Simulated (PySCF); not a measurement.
Pt(Cp)(Me)2 (C7H11Pt), SMILES [Pt+2]([CH3])[CH3].c1cc[cH-]c1 (of its parts, which are bonded in the computed structure), charge +1, multiplicity 1.

The structure is a stationary point at r2SCAN-D4/def2-SVP. The multiplicity is an assumed one; other spin states were not compared. The isomer is the one that the SMILES or the coordinates give; other isomers of the formula were not compared. The def2 effective core potentials stand for the cores of Pt; spin–orbit coupling is left out.

The numbers are results of M06-2X/def2-SVP in PySCF, not measurements.

Gas-phase values at a fixed geometry.

| Property | Value |
|---|---|
| total energy | -391.93847 hartree |
| point group | Cs |
| highest occupied level | -13.00 eV |
| lowest empty level | -7.29 eV |
| orbital gap | 5.72 eV |
| dipole moment about the centre of nuclear charge | 2.11 D |
| mean static polarisability | 104.4 bohr³ (15.48 Å³) |
| polarisability, principal values | 79.4, 99.7, 134.2 bohr³ |
